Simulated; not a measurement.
**What each rung costs, and what it gives**

Saddle point of C₂H₅AlCl₂, closed shell (C₂H₅AlCl₂ ([CH3][CH2][Al]([Cl])[Cl]) → AlHCl₂ ([Cl][AlH][Cl]) + C₂H₄ (C=C); bonds formed: Al1–H4; bonds broken: Al1–C2, C3–H4), PBE0-D4/def2-TZVP structure:

```csv
atom,x (Å),y (Å),z (Å)
Al1,-0.6992,-0.9386,0.1652
C2,0.4220,0.7552,0.6827
C3,0.5973,0.6666,-0.7010
H4,-0.2434,-0.6804,-1.4049
Cl5,-2.7502,-0.5597,0.4127
Cl6,0.2082,-2.6742,0.9239
H7,1.2112,0.4058,1.3375
H8,-0.2845,1.4744,1.0795
H9,0.0331,1.3015,-1.3747
H10,1.5057,0.2495,-1.1208
```

Barriers are electronic and count from the start structure reached by relaxing down the imaginary mode.

Basis: as named in each row; cores frozen in the correlated methods. B3LYP uses VWN-RPA correlation. Extrapolation: Hartree–Fock as exp(−7.88 √X), correlation as X^−2.97.

Times are rough, for one single point on 4 threads of a shared host (Intel Xeon).

The estimate by CCSD(T) at an estimated basis limit (MP2 extrapolated from triple and quadruple zeta, plus CCSD(T) − MP2 in triple zeta) is 170.4 kJ/mol.

```
      method       basis  time (s)  barrier (kJ/mol)  method less estimate
          HF      STO-3G   under 1             356.1                 185.7
      PBE-D4      STO-3G   under 1             247.3                  76.9
       SPW92    def2-SVP         1             146.5                 -23.8
      PBE-D4    def2-SVP         2             151.7                 -18.7
    B3LYP-D4       6-31G         2             188.2                  17.8
     PBE0-D4    def2-SVP         2             164.8                  -5.6
       SPW92  def2-TZVPP         3             145.4                 -25.0
      PBE-D4  def2-TZVPP         4             150.2                 -20.2
     BLYP-D4  def2-TZVPP         4             154.0                 -16.4
    B3LYP-D4  def2-TZVPP         6             163.2                  -7.1
    BHLYP-D4  def2-TZVPP         6             175.2                   4.8
     PBE0-D4  def2-TZVPP         7             161.7                  -8.7
   r2SCAN-D4  def2-TZVPP         8             150.9                 -19.5
CAM-B3LYP-D4  def2-TZVPP         8             171.7                   1.3
     wB97M-V    def2-SVP         8             170.8                   0.4
     CCSD(T)    def2-SVP         8             178.8                   8.4
  RPA on PBE  def2-TZVPP         9             164.2                  -6.2
  r2SCAN0-D4  def2-TZVPP        10             161.5                  -8.9
      B2PLYP  def2-TZVPP        12             170.4                   0.0
    PBE-QIDH  def2-TZVPP        12             172.8                   2.4
      B97M-V  def2-TZVPP        14             153.7                 -16.6
     wB97X-V  def2-TZVPP        15             171.4                   1.0
     wB97M-V  def2-TZVPP        15             167.8                  -2.5
         MP2  def2-QZVPP        47             177.6                   7.2
     CCSD(T)  def2-TZVPP       180             171.1                   0.7
```

All methods are single points on the PBE0-D4 structures.

No T1 diagnostic of these runs exceeds 0.013.

Such eliminations are a main way in which metal alkyl precursors decompose in metal-organic vapour deposition.

Labels in which every atom is bracketed show which atoms are joined, not bond orders.
